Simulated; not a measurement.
trans-Ru(SnCl3)2(CO)4 (Sn₂RuC₄Cl₆O₄), relaxed as a singlet with RKS PBE-D4/def2-SVP, starting from the GFN2-xTB geometry. Force threshold 0.03 eV/Å.

In the def2 sets Ru, Sn take a core potential; there is no spin–orbit coupling.

Start:

```xyz
17

C     0.588    0.221    1.795
C    -0.578   -0.224   -1.796
C     1.774   -0.460   -0.514
C    -1.766    0.460    0.522
Cl   -0.326    4.058    1.161
Cl    2.789    3.185   -0.599
Cl   -0.368    3.464   -2.473
Cl    0.207   -4.051   -1.225
Cl    0.448   -3.506    2.410
Cl   -2.796   -3.147    0.704
O     0.940    0.353    2.859
O    -0.920   -0.358   -2.863
O     2.828   -0.730   -0.815
O    -2.815    0.737    0.835
Ru    0.003   -0.002    0.001
Sn    0.525    2.643   -0.484
Sn   -0.532   -2.644    0.480
```

| step | energy (eV) | largest force component (eV/Å) | SCF passes |
| --- | --- | --- | --- |
| 1 | -101654.9802 | 2.649 | 22 |
| 2 | -101655.2765 | 1.148 | 28 |
| 3 | -101655.3698 | 0.114 | 21 |
| 4 | -101655.3713 | 0.012 | 22 |

Force components are those of the run's own axes.

End:

Cartesian coordinates in Å:
```
C 0.601 0.238 1.846
C -0.598 -0.241 -1.845
C 1.819 -0.482 -0.532
C -1.817 0.484 0.535
Cl -0.381 3.951 1.249
Cl 2.839 3.071 -0.577
Cl -0.416 3.369 -2.510
Cl 0.270 -3.943 -1.312
Cl 0.508 -3.404 2.448
Cl -2.838 -3.044 0.690
O 0.955 0.381 2.929
O -0.948 -0.386 -2.929
O 2.887 -0.766 -0.842
O -2.882 0.772 0.851
Ru 0.001 0.000 0.001
Sn 0.517 2.580 -0.473
Sn -0.518 -2.580 0.470
```

By distances, no bond broke or formed. The bond that changes most is Ru15–Sn16, from 2.74 to 2.67 Å (atoms count from 1).

No frequencies were taken in this run, so the end may be a saddle point.

Run time 10 s (2 threads of AMD EPYC 7R13 on a shared host and a share (18 GiB) of an NVIDIA H100 80GB HBM3), peak host memory 0.98 GiB.
